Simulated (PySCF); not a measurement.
**Relativistic effects on the NMR shieldings of SMILES O=C=C(OC)I, C3H3IO2**

Mapped SMILES: `[CH3:1][O:2][C:3]([I:4])=[C:5]=[O:6]` (H(Xn): hydrogen on atom n).

Calculated values (PySCF 2.14 with density-fitted X2C routines): GIAO shieldings, PBE/pcSseg-1 (x2c-TZVPall-2c with s functions decontracted on I), no solvent, finite nuclei, GFN2-xTB geometry. The geometry comes from tight binding; its bonds to heavy atoms can be off by up to a tenth of an ångström.

Equivalent atoms are averaged.

Isotropic shieldings, scalar-relativistic X2C:
| atoms | σ (ppm) |
| --- | --- |
| I4 | 3247 |
| O2 | 273.4 |
| O6 | -92.6 |
| C1 | 116.8 |
| C3 | 77.6 |
| C5 | -16.2 |
| H(C1) | 27.85 |

**Question.** Give the shieldings of the two-component calculation and the changes.

**Answer.** 
| atoms | place against the nearest atom past Zn | spin change | σ, full (ppm) |
| --- | --- | --- | --- |
| I4 | itself | +1340 | 4587 |
| O2 | 2 bonds away | +4.1 | 277.4 |
| O6 | 3 bonds away | +7.0 | -85.6 |
| C1 | 3 bonds away | -0.5 | 116.3 |
| C3 | bonded | +30.4 | 108.0 |
| C5 | 2 bonds away | +4.1 | -12.1 |
| H(C1) | 4 bonds away | +0.29 | 28.14 |

Spin change: spin–orbit X2C less spin-free X2C; at a heavy nucleus it also holds the spin-dependent field terms, which shield all compounds of the element alike (a few ppm at F already). Among H and C the largest spin change is at C3 (bonded): shielded by 30.4 ppm, so its chemical shift falls against a spin-free estimate.

**Question.** How much does spin–orbit coupling lower the total energy, and what happens to the HOMO–LUMO gap?

**Answer.** With screened-nuclear spin–orbit coupling the energy falls by 33.3 eV, nearly all of it in the cores of the heavy atoms; the gap stays at 1.92 eV.

Time and hardware: of two timed runs behind this (inputs of 9 atoms), the shorter needed 17 s of wall time and the longer 52 s, on one thread of Arm Neoverse V1. The hosts were shared, so the times are rough.
